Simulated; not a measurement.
Values are calculated unless marked as measured or tabulated.
The francium anion Fr- inside a hard spherical wall (all orbitals vanish at R), configuration held at [Rn] 7s2 and not refilled when levels cross. Level of theory: scalar-relativistic Kohn-Sham, LDA (Slater exchange, VWN5 correlation), spin-unpolarised, spherical densities, finite nucleus; Fermi nuclear charge, rms radius 5.6951 fm (a radial shooting solver on a logarithmic mesh with Libxc functionals). Eigenvalues in eV, with the zero of energy where the potential of the charges vanishes at infinity; a dash marks a level that is unbound or too diffuse for the functional's potential to be trusted. A positive occupied level is held by the wall or, in an anion where self-interaction has pushed it up, behind a barrier. The pressure on the wall is -dE/dV.

R (bohr) = 20: E (hartree) -24235.9986; kinetic (hartree) 27869.797; e(5d) -53.925; e(6s) -24.866; e(6p) -8.566; e(7s) 0.713; e(7p, empty) 1.600; e(6d, empty) 2.070; pressure (GPa) 0.00130
R (bohr) = 15: E (hartree) -24235.9952; kinetic (hartree) 27869.814; e(5d) -53.593; e(6s) -24.535; e(6p) -8.240; e(7s) 0.949; e(7p, empty) 2.095; e(6d, empty) 2.702; pressure (GPa) 0.0167
R (bohr) = 12: E (hartree) -24235.9851; kinetic (hartree) 27869.857; e(5d) -53.034; e(6s) -23.979; e(6p) -7.698; e(7s) 1.384; e(7p, empty) 2.871; e(6d, empty) 3.449; pressure (GPa) 0.101
R (bohr) = 8: E (hartree) -24235.9013; kinetic (hartree) 27870.154; e(5d) -51.078; e(6s) -22.067; e(6p) -5.877; e(7s) 3.525; e(7p, empty) 6.478; e(6d, empty) 5.941; pressure (GPa) 1.97
R (bohr) = 7: E (hartree) -24235.8241; kinetic (hartree) 27870.424; e(5d) -50.053; e(6s) -21.100; e(6p) -4.983; e(7s) 5.048; e(7p, empty) 8.970; e(6d, empty) 7.310; pressure (GPa) 5.17
R (bohr) = 6: E (hartree) -24235.6575; kinetic (hartree) 27871.036; e(5d) -48.355; e(6s) -19.566; e(6p) -3.581; e(7s) 7.912; e(7p, empty) 13.475; e(6d, empty) 9.546; pressure (GPa) 16.2
R (bohr) = 3.5: E (hartree) -24232.1504; kinetic (hartree) 27883.946; e(5d) -30.632; e(6s) -4.863; e(6p) 12.171; e(7s) 48.282; e(7p, empty) 66.643; e(6d, empty) 34.032; pressure (GPa) 937
R (bohr) = 3: E (hartree) -24228.4077; kinetic (hartree) 27896.681; e(5d) -20.033; e(6s) 5.200; e(6p) 24.737; e(7s) 81.494; e(7p, empty) 106.41; e(6d, empty) 52.951; pressure (GPa) 2860
R (bohr) = 2.5: E (hartree) -24219.4113; kinetic (hartree) 27926.330; e(5d) -2.223; e(6s) 26.069; e(6p) 51.589; e(7s) 148.60; e(7p, empty) 183.92; e(6d, empty) 91.409; pressure (GPa) 10500
R (bohr) = 2: E (hartree) -24193.8192; kinetic (hartree) 28008.032; e(5d) 33.906; e(6s) 80.901; e(6p) 120.91; e(7s) 303.03; e(7p, empty) 356.26; e(6d, empty) 181.53; pressure (GPa) 50900

Cost: 10 timed runs behind this needed 0.19 to 0.21 s of wall time each (median 0.2 s), on one thread (processor not recorded).
